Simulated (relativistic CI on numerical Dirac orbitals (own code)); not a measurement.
Inner-shell lines of Pm³⁰⁺

Method of calculation: Dirac-Coulomb-Breit CI, orbitals from a KLI potential per configuration, a model potential for QED, unscaled Slater integrals (own radial code, finite nucleus).

Configuration list (outside the closed core 1s2 2s2 3s2 3p6 3d10): 2p6 4s2 4p, 2p5 4s2 4p 4d, 2p5 4s2 4p 5s, 2p5 4s2 4p 5d, 2p6 4s 4p2, 2p5 4s 4p2 5s. Levels of other configurations are missing.

The table holds the strongest lines. The upper levels have an inner-shell vacancy. Auger decay, open to those above the ionisation limit, is not computed, and radiative decays to configurations outside the model are missing too. Absolute energies can be off by a few tenths of a per cent, so close lines can change order. LS names give the leading component, which can be well under half, for lower levels too. Brackets number the levels in order of energy.

| λ (Å) | Upper | Lower | A (s⁻¹) | gA (s⁻¹) |
| --- | --- | --- | --- | --- |
| 1.89365 | 2p5 4s2 4p 4d 2D_5/2 [40] | 2p6 4s2 4p 2P°_3/2 [2] | 3.73e+13 | 2.24e+14 |
| 1.89163 | 2p5 4s2 4p 4d 2D_5/2 [44] | 2p6 4s2 4p 2P°_3/2 [2] | 1.30e+14 | 7.83e+14 |
| 1.89154 | 2p5 4s2 4p 4d 2D_3/2 [24] | 2p6 4s2 4p 2P°_1/2 [1] | 1.97e+14 | 7.89e+14 |
| 1.89154 | 2p5 4s2 4p 4d 2D_3/2 [45] | 2p6 4s2 4p 2P°_3/2 [2] | 7.04e+13 | 2.82e+14 |
| 1.89125 | 2p5 4s2 4p 4d 2P_1/2 [25] | 2p6 4s2 4p 2P°_1/2 [1] | 2.19e+14 | 4.37e+14 |
| 1.88912 | 2p5 4s2 4p 4d 2P_3/2 [50] | 2p6 4s2 4p 2P°_3/2 [2] | 1.06e+14 | 4.24e+14 |
| 1.88903 | 2p5 4s2 4p 4d 2S_1/2 [51] | 2p6 4s2 4p 2P°_3/2 [2] | 1.58e+14 | 3.15e+14 |
| 1.78205 | 2p5 4s2 4p 5d 2P_1/2 [96] | 2p6 4s2 4p 2P°_1/2 [1] | 9.80e+13 | 1.96e+14 |
| 1.78202 | 2p5 4s2 4p 5d 2D_3/2 [97] | 2p6 4s2 4p 2P°_1/2 [1] | 9.70e+13 | 3.88e+14 |
| 1.78189 | 2p5 4s2 4p 5d 2D_5/2 [137] | 2p6 4s2 4p 2P°_3/2 [2] | 4.72e+13 | 2.83e+14 |
| 1.78179 | 2p5 4s2 4p 5d 2P_3/2 [138] | 2p6 4s2 4p 2P°_3/2 [2] | 9.12e+13 | 3.65e+14 |
| 1.7815 | 2p5 4s2 4p 5d 2D_5/2 [140] | 2p6 4s2 4p 2P°_3/2 [2] | 3.19e+13 | 1.91e+14 |
| 1.78138 | 2p5 4s2 4p 5d 2S_1/2 [141] | 2p6 4s2 4p 2P°_3/2 [2] | 8.80e+13 | 1.76e+14 |
| 1.74695 | 2p5 4s2 4p 4d 2D_3/2 [156] | 2p6 4s2 4p 2P°_1/2 [1] | 1.33e+14 | 5.32e+14 |
| 1.74583 | 2p5 4s2 4p 4d 4D_3/2 [169] | 2p6 4s2 4p 2P°_3/2 [2] | 5.75e+13 | 2.30e+14 |
| 1.74547 | 2p5 4s2 4p 4d 4P_5/2 [170] | 2p6 4s2 4p 2P°_3/2 [2] | 7.21e+13 | 4.32e+14 |
| 1.74531 | 2p5 4s2 4p 4d 4P_1/2 [171] | 2p6 4s2 4p 2P°_3/2 [2] | 1.28e+14 | 2.56e+14 |
| 1.74471 | 2p5 4s2 4p 4d 2P_1/2 [161] | 2p6 4s2 4p 2P°_1/2 [1] | 1.32e+14 | 2.64e+14 |
| 1.74227 | 2p5 4s2 4p 4d 2D_5/2 [175] | 2p6 4s2 4p 2P°_3/2 [2] | 3.64e+13 | 2.18e+14 |
| 1.65093 | 2p5 4s2 4p 5d 2D_5/2 [219] | 2p6 4s2 4p 2P°_3/2 [2] | 3.69e+13 | 2.21e+14 |

Run time: the run behind this took 0.6 s on one thread (processor not recorded).
